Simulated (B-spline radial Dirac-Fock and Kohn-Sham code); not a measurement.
Level of theory: Dirac-Fock densities; an atomic code on a B-spline grid.

Q: This computed X-ray form factor belongs to an atom or ion in its tabulated ground configuration. Which?

```csv
sin θ/λ (Å⁻¹),f₀
0.08,51.844
0.1,51.757
0.12,51.650
0.23,50.732
0.42,47.947
0.63,43.533
1.15,30.797
1.73,20.538
2.59,14.197
```

A: U⁴⁰⁺, with 52 electrons in [Kr] 4d10 4f6. f₀ tends to the number of electrons as s goes to zero, which the first rows give only roughly, and the rate of fall reflects the nuclear charge, 92.

Q: This computed X-ray form factor belongs to an atom or ion in its tabulated ground configuration. Which?

```tsv
sin θ/λ (Å⁻¹)	f₀
0.1	47.691
0.35	44.418
0.5	41.131
0.6	38.613
1.1	26.076
1.6	18.393
1.8	16.627
2	15.272
5	5.082
```

A: Hg³²⁺, with 48 electrons in [Kr] 4d10 4f2. f₀ tends to the number of electrons as s goes to zero, which the first rows give only roughly, and the rate of fall reflects the nuclear charge, 80.

Q: This computed X-ray form factor belongs to an atom or ion in its tabulated ground configuration. Which?

```csv
sin θ/λ (Å⁻¹),f₀
0.2,19.904
0.45,19.522
0.6,19.162
0.9,18.188
1,17.800
1.1,17.386
1.4,16.026
3,9.073
3.5,7.720
```

A: Bi⁶³⁺, with 20 electrons in [Ar] 3d2. f₀ tends to the number of electrons as s goes to zero, which the first rows give only roughly, and the rate of fall reflects the nuclear charge, 83.
